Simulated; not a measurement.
## What each rung costs, and what it gives

Saddle point of CH8FNSi, closed shell (CH₅N ([CH3][NH2]) + SiH₃F ([F][SiH3]) → CH₇NSi ([CH3][NH][SiH3]) + HF; bonds formed: Si1–N7, F2–H6; bonds broken: Si1–F2, H6–N7), PBE0-D4/def2-TZVP structure:

```csv
atom,x (Å),y (Å),z (Å)
Si1,-1.2893,0.4594,-0.0758
F2,-1.0923,-0.8054,1.7081
H3,-1.1336,1.1802,-1.3905
H4,-1.1572,1.5342,0.9257
H5,-2.5460,-0.2971,-0.2284
H6,-0.1604,-0.9878,0.8949
N7,0.2151,-0.6087,-0.1514
C8,1.5069,0.0758,-0.2016
H9,0.1429,-1.3171,-0.8731
H10,1.5864,0.7401,0.6589
H11,1.6045,0.6720,-1.1109
H12,2.3229,-0.6456,-0.1558
```

Barriers are electronic and count from the start structure reached by relaxing down the imaginary mode.

Computed with an electronic-structure code (basis: as named in each row); correlated methods freeze the cores. B3LYP uses VWN-RPA correlation. Extrapolation: Hartree–Fock as exp(−7.88 √X), correlation as X^−2.97.

Times are rough, for one single point on 4 threads of a shared host (Arm Neoverse V2).

The estimate by CCSD(T) at an estimated basis limit (MP2 extrapolated from triple and quadruple zeta, plus CCSD(T) − MP2 in triple zeta) is 1.255 eV.

```tsv
method	basis	time (s)	barrier (eV)	method less estimate
HF	STO-3G	under 1	2.126	0.871
PBE-D4	STO-3G	under 1	0.603	-0.653
SPW92	def2-SVP	under 1	0.809	-0.447
B3LYP-D4	6-31G	under 1	0.797	-0.459
PBE-D4	def2-SVP	under 1	1.002	-0.253
PBE0-D4	def2-SVP	under 1	1.117	-0.139
SPW92	def2-TZVPP	under 1	0.818	-0.437
BLYP-D4	def2-TZVPP	2	1.114	-0.142
PBE-D4	def2-TZVPP	2	1.011	-0.245
B3LYP-D4	def2-TZVPP	2	1.209	-0.047
BHLYP-D4	def2-TZVPP	2	1.365	0.110
PBE0-D4	def2-TZVPP	2	1.144	-0.111
CAM-B3LYP-D4	def2-TZVPP	2	1.208	-0.047
r2SCAN-D4	def2-TZVPP	3	1.162	-0.094
wB97M-V	def2-SVP	3	1.217	-0.039
CCSD(T)	def2-SVP	3	1.317	0.062
r2SCAN0-D4	def2-TZVPP	4	1.242	-0.013
PBE-QIDH	def2-TZVPP	4	1.232	-0.023
RPA on PBE	def2-TZVPP	4	1.274	0.019
B2PLYP	def2-TZVPP	4	1.245	-0.010
wB97X-V	def2-TZVPP	6	1.225	-0.030
wB97M-V	def2-TZVPP	6	1.234	-0.021
B97M-V	def2-TZVPP	6	1.359	0.104
MP2	def2-QZVPP	17	1.217	-0.039
CCSD(T)	def2-TZVPP	97	1.281	0.026
```

All methods are single points on the PBE0-D4 structures.

No T1 diagnostic of these runs exceeds 0.012.

The step is the kind of exchange with an N–H group that builds nitride films in atomic layer and chemical vapour deposition.

Labels in which every atom is bracketed show which atoms are joined, not bond orders.
